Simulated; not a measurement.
Reactions of CH4Cl2OSSn (`C[O][Sn]([SH])([Cl])[Cl]`).

Program: an electronic-structure code. Geometries: PBE0-D4/def2-TZVP. ΔE: electronic, gas phase. CCSD(T)/CBS adds triple-zeta CCSD(T) − MP2 to the extrapolated MP2 energy (def2 sets, frozen cores). This one scheme is used for every species, atoms too. Functionals use def2-TZVPP. No spin–orbit coupling; open shells (•) take unrestricted orbitals. Spin–orbit coupling would lower the free atoms: a little for C, Cl, O, S; strongly for Sn. Elements past krypton have def2 core potentials. Bonds to Se, Sn are less sure, by a few kJ/mol each and by 10 to 20 or more in all where they break to atoms, as the def2 sets lack core-valence functions. Scalar relativity is left out up to krypton. One conformer a species, not always the lowest.

```tsv
reaction	MP2/CBS(def2) (kJ/mol)	PBE0-D4 (kJ/mol)	CCSD/CBS(def2) (kJ/mol)	HF/CBS(def2) (kJ/mol)
`C[O][Sn]([SH])([Cl])[Cl]` + CH₄ → `C[O][Sn]([CH3])([SH])[Cl]` + HCl	90	92	89	107
`C[O][Sn]([SH])([Cl])[Cl]` → `[SH][SnH]([Cl])[Cl]` + `C=O`	148	136	133	98
`C[O][Sn]([SH])([Cl])[Cl]` + H₂ → `C[O][SnH]([Cl])[Cl]` + H₂S	54	40	36	16
`C[O][Sn]([SH])([Cl])[Cl]` + H₂ → `[SH][SnH]([Cl])[Cl]` + CH₃OH	20	-2	4	-18
`C[O][Sn]([SH])([Cl])[Cl]` + H₂Se → `C[O][Sn]([Cl])([Cl])[SeH]` + H₂S	-23	-19	-21	-19
`C[O][Sn]([SH])([Cl])[Cl]` → `C[O]`• + `[SH][Sn]([Cl])[Cl]`•	380	290	327	192
`C[O][Sn]([SH])([Cl])[Cl]` + H₂S → `[SH][Sn]([SH])([Cl])[Cl]` + CH₃OH	-41	-48	-37	-38
`C[O][Sn]([SH])([Cl])[Cl]` → C• + 2 Cl• + 4 H• + O• + S• + Sn•	3363	3256	3218	2268
`C[O][Sn]([SH])([Cl])[Cl]` + `O=CO[SiH3]` → `C[O][SnH]([Cl])[Cl]` + `O=C(S)O[SiH3]`	89	76	86	85
`C[O][Sn]([SH])([Cl])[Cl]` + H₂O → `C[O][Sn]([OH])([Cl])[Cl]` + H₂S	52	51	44	33
```

Task: Give the CCSD(T)/CBS values in the same order. (An estimate is asked.)

Result: The calculation gave: 89, 137, 43, 12, -21, 340, -36, 3289, 85, 45 kJ/mol.

Largest T1 diagnostic: 0.019, for `C[O]`•.

Wall times of runs on species here (2 to 13 atoms): PBE0-D4/def2-TZVPP single point (19 runs), 0.05 to 12 s each on 2 to 4 threads, plus one NVIDIA H100 GPU for 4 of the runs; PBE0-D4/def2-TZVP vibrational analysis (15 runs), 0.15 s to 3.1 min each on 2 to 4 threads, plus one NVIDIA H100 GPU for one of the runs. They ran on various AMD EPYC and Arm Neoverse processors (where recorded). Some hosts and some GPUs were shared with other jobs. The program was a development build.
